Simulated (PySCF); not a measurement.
Compound: Ag(en)F2, C2H8AgF2N2 (doublet state).
Bonds: Ag1–N2, Ag1–N5, Ag1–F14, Ag1–F15, N2–C3, C3–C4, C4–N5. Hydrogens: H6, H7 on N2; H8, H9 on C3; H10, H11 on C4; H12, H13 on N5.

Theory: PySCF, PBE0-D3(BJ)/def2-SVP geometry optimisation, gas phase, def2 core potentials past Kr.

Task: List the bond lengths, angles and torsions at this level.

Result: 
```csv
bond,length (Å)
"Ag1–N2, Ag1–N5",2.266
"Ag1–F14, Ag1–F15",1.990
"N2–C3, C4–N5",1.457
N2–H6 and 3 like bonds,1.018
C3–C4,1.526
C3–H8 and 3 like bonds,1.103
```

Bonds in one row agree within 0.01 Å and their mean is given. A selection of angles:
```csv
angle,degrees
N2–Ag1–N5,78.1
N2–Ag1–F14,165.9
N2–Ag1–F15,88.1
F14–Ag1–F15,105.8
Ag1–N2–C3,108.5
Ag1–N2–H6,107.6
Ag1–N2–H7,106.2
C3–N2–H6,112.8
H6–N2–H7,107.1
N2–C3–C4,110.4
N2–C3–H8,113.2
N2–C3–H9,107.8
C4–C3–H8,109.3
H8–C3–H9,106.8
```

Torsions: N5–Ag1–N2–C3 -14° (synperiplanar); N2–Ag1–N5–C4 -15° (synperiplanar); Ag1–N2–C3–C4 41° (synclinal); N2–C3–C4–N5 -57° (synclinal); C3–C4–N5–Ag1 41° (synclinal). The mirror-image conformer, all signs reversed, is as good.

Ag1 (silver bonded to 2 F and 2 N) has angles from 78.1° to 166.0°. N2 (nitrogen bonded to Ag, C and 2 H) is distorted tetrahedral (angles from 106.2° to 114.2°).

Point group: C2 (every atom within 0.08 Å of its image). Not checked by PBE0-D3(BJ)/def2-SVP frequencies. ⟨S²⟩ = 0.756 (exact for a doublet: 0.75).

Caution for open-shell metal species: one SCF solution and one stationary point were followed, and a lower state or a bent or distorted shape isn't ruled out.

Timing: the PBE0-D3(BJ)/def2-SVP geometry optimisation behind this (15 atoms in its input) took 3.3 min of wall time on one thread (processor not recorded).
